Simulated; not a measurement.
Input:

Input:
```yaml
crystal:
  periodic: [false, false, false]
  atoms:
    - {symbol: Zn, position_ang: [-0.00000000, -0.00000000, -0.79086917]}
    - {symbol: Cl, position_ang: [0.00000000, 0.00000000, 1.39565148]}
basis:
  gaussian:
    orbitals: STO-3G
magnetization: {spin_polarized: true, initial_magnetization: 1}
correlation: {method: fci, electrons: outside_noble_gas}
```

What final total energy does it print?

-2212.12373 Eh (FCI/STO-3G). The basis has 27 functions.

The starting UHF determinant is spin-contaminated: <S^2> is 1.75 against 0.75 for a pure state. The FCI state itself is a pure doublet (0.75). In this minimal basis it has B symmetry in C2v, so it is not the ²Σ⁺ ground state of real ZnCl.
